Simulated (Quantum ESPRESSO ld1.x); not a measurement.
The run below uses ld1.x (Quantum ESPRESSO 7.5).

```
 &input
    zed=101.0,
    iswitch=1,
    rel=2,
    dft='REVPBE',
    config='[Rn] 5f12',
    rel_dist='average',
    verbosity='high',
    lsmall=.true.,
    prefix='ld1',
    max_out_wfc=37,
    file_charge='ld1.rho',
 /
```

Command: `OMP_NUM_THREADS=1 ld1.x < ld1.in > ld1.out`

It prints:

```
     Program LD1 v.7.5 starts

     --------------------------- All-electron run ----------------------------

     dirac relativistic calculation

     atomic number is101.00
     dft =REVPBE   lsd =0 sic =0 latt =0  beta=0.20 tr2=1.0E-14
     Exchange-correlation= REVPBE
                           (   1   4   4   4   0   0   0)
     mesh =2153 r(mesh) =  99.57185 a.u. xmin = -8.00 dx = 0.00800
     1 Ry =  13.60569312 eV, c = 137.03599908

     n l j   nl                  e(Ry)          e(Ha)          e(eV)
     Spin orbit split results
     1 0 0.5 1S 1( 2.00)  -10751.105353440   -5375.552676720-146276.2401719
     2 0 0.5 2S 1( 2.00)   -2084.522004843   -1042.261002421 -28361.3667060
     2 1 0.5 2P 1( 2.00)   -2014.319948206   -1007.159974103 -27406.2190668
     2 1 1.5 2P 1( 4.00)   -1560.843124029    -780.421562014 -21236.3525587
     3 0 0.5 3S 1( 2.00)    -542.762273876    -271.381136938  -7384.6569371
     3 1 0.5 3P 1( 2.00)    -511.174759481    -255.587379740  -6954.8869097
     3 1 1.5 3P 1( 4.00)    -404.126935968    -202.063467984  -5498.4270735
     4 0 0.5 4S 1( 2.00)    -147.007158665     -73.503579333  -2000.1342877
     4 1 0.5 4P 1( 2.00)    -132.456561485     -66.228280743  -1802.1633277
     4 1 1.5 4P 1( 4.00)    -103.265081957     -51.632540979  -1404.9930154
     3 2 1.5 3D 1( 4.00)    -356.671626445    -178.335813222  -4852.7646951
     3 2 2.5 3D 1( 6.00)    -336.317878533    -168.158939266  -4575.8378471
     5 0 0.5 5S 1( 2.00)     -35.573435705     -17.786717853   -484.0012495
     5 1 0.5 5P 1( 2.00)     -29.563514206     -14.781757103   -402.2321019
     5 1 1.5 5P 1( 4.00)     -21.940361822     -10.970180911   -298.5138300
     4 2 1.5 4D 1( 4.00)     -80.950561387     -40.475280694  -1101.3884964
     4 2 2.5 4D 1( 6.00)     -75.811416550     -37.905708275  -1031.4668688
     6 0 0.5 6S 1( 2.00)      -6.713656035      -3.356828018    -91.3439437
     5 2 1.5 5D 1( 4.00)     -13.305508046      -6.652754023   -181.0306593
     5 2 2.5 5D 1( 6.00)     -12.182626449      -6.091313224   -165.7530769
     4 3 2.5 4F 1( 6.00)     -46.407824003     -23.203912001   -631.4106119
     4 3 3.5 4F 1( 8.00)     -44.971672687     -22.485836344   -611.8707778
     6 1 0.5 6P 1( 2.00)      -4.898177218      -2.449088609    -66.6430961
     6 1 1.5 6P 1( 4.00)      -3.671140250      -1.835570125    -49.9484077
     5 3 2.5 5F 1( 5.14)      -2.692142357      -1.346071178    -36.6284627
     5 3 3.5 5F 1( 6.86)      -2.525362402      -1.262681201    -34.3593059
     Averaged results
     1 0     1S 1( 2.00)  -10751.105353440   -5375.552676720-146276.2401719
     2 0     2S 1( 2.00)   -2084.522004843   -1042.261002421 -28361.3667060
     2 1     2P 1( 6.00)   -1712.002065421    -856.001032711 -23292.9747281
     3 0     3S 1( 2.00)    -542.762273876    -271.381136938  -7384.6569371
     3 1     3P 1( 6.00)    -439.809543806    -219.904771903  -5983.9136856
     4 0     4S 1( 2.00)    -147.007158665     -73.503579333  -2000.1342877
     4 1     4P 1( 6.00)    -112.995575133     -56.497787567  -1537.3831195
     3 2     3D 1(10.00)    -344.459377697    -172.229688849  -4686.6085863
     5 0     5S 1( 2.00)     -35.573435705     -17.786717853   -484.0012495
     5 1     5P 1( 6.00)     -24.481412617     -12.240706308   -333.0865873
     4 2     4D 1(10.00)     -77.867074485     -38.933537242  -1059.4355198
     6 0     6S 1( 2.00)      -6.713656035      -3.356828018    -91.3439437
     5 2     5D 1(10.00)     -12.631779088      -6.315889544   -171.8641099
     4 3     4F 1(14.00)     -45.587166108     -22.793583054   -620.2449924
     6 1     6P 1( 6.00)      -4.080152573      -2.040076286    -55.5133038
     5 3     5F 1(12.00)      -2.596839525      -1.298419763    -35.3318017

     final scf error:  1.0E-15 reached in  41 iterations

     Etot =  -71714.028622 Ry,  -35857.014311 Ha, -975719.066040 eV

     Ekin =   93774.908754 Ry,   46887.454377 Ha, 1275872.631137 eV
     Encl = -190495.470116 Ry,  -95247.735058 Ha,-2591822.907722 eV
     Eh   =   26151.642991 Ry,   13075.821495 Ha,  355811.229196 eV
     Exc  =   -1145.110250 Ry,    -572.555125 Ha,  -15580.018651 eV

     normalization and overlap integrals

     s(1S/1S) =  1.000000  <r> =   0.0118  <r2> =    0.0002  r(max) =   0.0067
     LC norm =  0.83999126 + SC norm =  0.16000874 =  1.00000000
     s(1S/2S) = -0.000000
     s(1S/3S) = -0.000000
     s(1S/4S) = -0.000000
     s(1S/5S) = -0.000000
     s(1S/6S) = -0.000000
     s(2S/2S) =  1.000000  <r> =   0.0485  <r2> =    0.0029  r(max) =   0.0415
     LC norm =  0.96156123 + SC norm =  0.03843877 =  1.00000000
     s(2S/3S) = -0.000000
     s(2S/4S) = -0.000000
     s(2S/5S) =  0.000000
     s(2S/6S) = -0.000000
     s(2P/2P) =  1.000000  <r> =   0.0387  <r2> =    0.0019  r(max) =   0.0296
     LC norm =  0.96144945 + SC norm =  0.03855055 =  1.00000000
     s(2P/3P) =  0.000000
     s(2P/4P) =  0.000000
     s(2P/5P) =  0.000000
     s(2P/6P) =  0.000000
     s(2P/2P) =  1.000000  <r> =   0.0503  <r2> =    0.0031  r(max) =   0.0392
     LC norm =  0.96885492 + SC norm =  0.03114508 =  1.00000000
     s(2P/3P) =  0.000000
     s(2P/4P) =  0.000000
     s(2P/5P) =  0.000000
     s(2P/6P) =  0.000000
     s(3S/3S) =  1.000000  <r> =   0.1271  <r2> =    0.0187  r(max) =   0.1182
     LC norm =  0.98664709 + SC norm =  0.01335291 =  1.00000000
     s(3S/4S) =  0.000000
     s(3S/5S) =  0.000000
     s(3S/6S) =  0.000000
     s(3P/3P) =  1.000000  <r> =   0.1188  <r2> =    0.0166  r(max) =   0.1091
     LC norm =  0.98669932 + SC norm =  0.01330068 =  1.00000000
     s(3P/4P) =  0.000000
     s(3P/5P) =  0.000000
     s(3P/6P) =  0.000000
     s(3P/3P) =  1.000000  <r> =   0.1395  <r2> =    0.0226  r(max) =   0.1291
     LC norm =  0.98889196 + SC norm =  0.01110804 =  1.00000000
     s(3P/4P) =  0.000000
     s(3P/5P) =  0.000000
     s(3P/6P) =  0.000000
     s(4S/4S) =  1.000000  <r> =   0.2741  <r2> =    0.0850  r(max) =   0.2631
     LC norm =  0.99497940 + SC norm =  0.00502060 =  1.00000000
     s(4S/5S) =  0.000000
     s(4S/6S) =  0.000000
     s(4P/4P) =  1.000000  <r> =   0.2712  <r2> =    0.0839  r(max) =   0.2589
     LC norm =  0.99509060 + SC norm =  0.00490940 =  1.00000000
     s(4P/5P) =  0.000000
     s(4P/6P) =  0.000000
     s(4P/4P) =  1.000000  <r> =   0.3103  <r2> =    0.1094  r(max) =   0.2967
     LC norm =  0.99593171 + SC norm =  0.00406829 =  1.00000000
     s(4P/5P) =  0.000000
     s(4P/6P) =  0.000000
     s(3D/3D) =  1.000000  <r> =   0.1196  <r2> =    0.0168  r(max) =   0.0992
     LC norm =  0.98899410 + SC norm =  0.01100590 =  1.00000000
     s(3D/4D) =  0.000000
     s(3D/5D) =  0.000000
     s(3D/3D) =  1.000000  <r> =   0.1255  <r2> =    0.0184  r(max) =   0.1040
     LC norm =  0.98950316 + SC norm =  0.01049684 =  1.00000000
     s(3D/4D) =  0.000000
     s(3D/5D) =  0.000000
     s(5S/5S) =  1.000000  <r> =   0.5559  <r2> =    0.3457  r(max) =   0.5320
     LC norm =  0.99824322 + SC norm =  0.00175678 =  1.00000000
     s(5S/6S) =  0.000000
     s(5P/5P) =  1.000000  <r> =   0.5724  <r2> =    0.3682  r(max) =   0.5449
     LC norm =  0.99835263 + SC norm =  0.00164737 =  1.00000000
     s(5P/6P) =  0.000000
     s(5P/5P) =  1.000000  <r> =   0.6543  <r2> =    0.4807  r(max) =   0.6193
     LC norm =  0.99867429 + SC norm =  0.00132571 =  1.00000000
     s(5P/6P) =  0.000000
     s(4D/4D) =  1.000000  <r> =   0.3037  <r2> =    0.1062  r(max) =   0.2828
     LC norm =  0.99615145 + SC norm =  0.00384855 =  1.00000000
     s(4D/5D) =  0.000000
     s(4D/4D) =  1.000000  <r> =   0.3148  <r2> =    0.1139  r(max) =   0.2920
     LC norm =  0.99634214 + SC norm =  0.00365786 =  1.00000000
     s(4D/5D) = -0.000000
     s(6S/6S) =  1.000000  <r> =   1.2163  <r2> =    1.6525  r(max) =   1.1106
     LC norm =  0.99956783 + SC norm =  0.00043217 =  1.00000000
     s(5D/5D) =  1.000000  <r> =   0.7131  <r2> =    0.5776  r(max) =   0.6550
     LC norm =  0.99889642 + SC norm =  0.00110358 =  1.00000000
     s(5D/5D) =  1.000000  <r> =   0.7408  <r2> =    0.6234  r(max) =   0.6763
     LC norm =  0.99896657 + SC norm =  0.00103343 =  1.00000000
     s(4F/4F) =  1.000000  <r> =   0.2971  <r2> =    0.1025  r(max) =   0.2448
     LC norm =  0.99668648 + SC norm =  0.00331352 =  1.00000000
     s(4F/5F) =  0.000000
     s(4F/4F) =  1.000000  <r> =   0.3024  <r2> =    0.1060  r(max) =   0.2488
     LC norm =  0.99676539 + SC norm =  0.00323461 =  1.00000000
     s(4F/5F) = -0.000000
     s(6P/6P) =  1.000000  <r> =   1.3451  <r2> =    2.0320  r(max) =   1.2031
     LC norm =  0.99965037 + SC norm =  0.00034963 =  1.00000000
     s(6P/6P) =  1.000000  <r> =   1.5976  <r2> =    2.8665  r(max) =   1.4118
     LC norm =  0.99975488 + SC norm =  0.00024512 =  1.00000000
     s(5F/5F) =  1.000000  <r> =   1.0197  <r2> =    1.2559  r(max) =   0.7936
     LC norm =  0.99942167 + SC norm =  0.00057833 =  1.00000000
     s(5F/5F) =  1.000000  <r> =   1.0514  <r2> =    1.3401  r(max) =   0.8064
     LC norm =  0.99945084 + SC norm =  0.00054916 =  1.00000000

     LC charge = 97.04543707 + SC charge =  0.95456293 = 98.00000000

     ------------------------ End of All-electron run ------------------------
```

Run on one thread of a shared host, so times are rough (Intel(R) Xeon(R) Processor @ 2.60GHz): 0.79 s of CPU time, 1.9 s wall, 41 iterations on 2153 mesh points.
